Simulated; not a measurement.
Values are calculated unless marked as measured or tabulated.
Sr+, 37 electrons, occupied as [Kr] 5s1. Level of theory: scalar-relativistic Kohn-Sham, PBE, spin-unpolarised, spherical densities, finite nucleus; Fermi nuclear charge, rms radius 4.224 fm (a radial shooting solver on a logarithmic mesh with Libxc functionals).

Normalised radial functions P(r) = r R(r), r in bohr:

```
   r/bohr * 4s, o 4p (the largest magnitude, 0.986, reaches the edge; | marks zero, & curves that meet)
 0.002725                             o *
 0.004198                             o *
 0.006518                             o  *
  0.01004                             |o  *
  0.01559                             |o   *
  0.02401                             | o  *
  0.03728                             |  *o
  0.05789                           * |     o
  0.08917                      *      |       o
   0.1385                     *       |    o
   0.2133                         o   | *
   0.3311                 o           |            *
   0.5101                      o      |      *
    0.792             *               |          o
     1.22  *                          |                       o
    1.894             *               |                  o
    2.918                         *   |      o
     4.53                             *o
    6.978                             &
    10.84                             &
```

4s: eigenvalue -47.231 eV, 3 radial nodes at r = 0.0499, 0.203, 0.593 bohr, <r> = 1.36 bohr, 90 % of the charge inside 1.99 bohr. 4p: eigenvalue -29.114 eV, 2 radial nodes at r = 0.181, 0.613 bohr, <r> = 1.56 bohr, 90 % of the charge inside 2.34 bohr.

Timing: the calculation behind this needed 0.09 s (wall time) on one thread (processor not recorded).
